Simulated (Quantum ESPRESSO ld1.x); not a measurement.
The numbers below are computed, except where a source is named.
Q: The mean radii <r> (bohr) of the occupied orbitals of an atom or ion are listed with their occupations. Level of theory: Dirac Kohn-Sham, Engel-Vosko exchange with Perdew-Wang LDA correlation, spin-unpolarised, spherical densities, point nucleus (ld1.x of Quantum ESPRESSO 7.5).

| orbital | occ. | <r> |
|---|---|---|
| 1s1/2 | 2 | 0.01363 |
| 2s1/2 | 2 | 0.05648 |
| 2p1/2 | 2 | 0.04577 |
| 2p3/2 | 4 | 0.05600 |
| 3s1/2 | 2 | 0.1471 |
| 3p1/2 | 2 | 0.1382 |
| 3p3/2 | 4 | 0.1566 |
| 3d3/2 | 4 | 0.1351 |
| 3d5/2 | 6 | 0.1405 |
| 4s1/2 | 2 | 0.3198 |
| 4p1/2 | 2 | 0.3183 |
| 4p3/2 | 4 | 0.3547 |
| 4d3/2 | 4 | 0.3515 |
| 4d5/2 | 6 | 0.3624 |
| 4f5/2 | 6 | 0.3519 |
| 4f7/2 | 8 | 0.3573 |
| 5s1/2 | 2 | 0.6676 |
| 5p1/2 | 2 | 0.6947 |
| 5p3/2 | 4 | 0.7723 |
| 5d3/2 | 4 | 0.8626 |
| 5d5/2 | 6 | 0.8894 |
| 6s1/2 | 1 | 1.429 |
| 6p1/2 | 2 | 1.566 |
| 6p3/2 | 4 | 1.746 |
| 5f5/2 | 2 | 1.272 |
| 6f5/2 | 1 | 3.879 |

Name the element and its charge. Open shells, if any, fill j = l - 1/2 first.

A: Z = 92, uranium, charge +4: U4+ in [Xe] 4f14 5d10 5f2 6s1 6p6 6f1. The 1s radius gives Z: for a bare nucleus <r> = (2 gamma + 1)/(2Z) with gamma = sqrt(1 - (Z/c)^2), 0.01349 bohr for Z = 92, and screening makes it slightly larger (0.01363 here). The occupations add up to 88, and the charge is Z minus that.

The run behind this needed 1 s of wall time on one thread (processor not recorded).
